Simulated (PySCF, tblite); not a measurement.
C4H11GeNS.
Cartesian coordinates in Å at the GFN2-xTB level; atoms count from 1:
```xyz
18
C4H11GeNS angstrom
C     -0.9347   -1.5889    0.3613
C     -0.9367   -0.1129    0.0669
C     -2.0891    0.6447    0.6563
S     -2.0473    2.4328    0.3028
N     -0.0797    0.5118   -0.6154
C      1.0738   -0.0910   -1.1848
Ge     2.5986    0.3554    0.0074
H     -0.0023   -1.8646    0.8557
H     -1.0018   -2.1538   -0.5688
H     -1.7700   -1.8629    0.9990
H     -2.0936    0.5205    1.7417
H     -3.0296    0.2491    0.2647
H     -0.9159    2.3340   -0.3936
H      0.9928   -1.1717   -1.3474
H      1.2546    0.3910   -2.1495
H      2.6796    1.8292    0.2011
H      2.4052   -0.2693    1.3539
H      3.8874   -0.1471   -0.5630
```

Jobs on this species (18 atoms, 90 electrons) with PySCF (density fitting) and tblite. Hardware of each: an Intel Xeon 6975P-C with one thread, on a shared host. The host was shared with other jobs, so the times are rough.

```
level and settings                                     work  basis functions  SCF cycles  wall time
          GFN2-xTB            Hessian by finite differences                –           –          –
     PBE0/pcSseg-1  shieldings, charges and field gradients              205           ?          ?
          GFN2-xTB                        L-BFGS relaxation                –           –          –
```

Q: Fill in the missing figures.

A: 
- PBE0/pcSseg-1; shieldings, charges and field gradients: 28 s, 12 SCF cycles
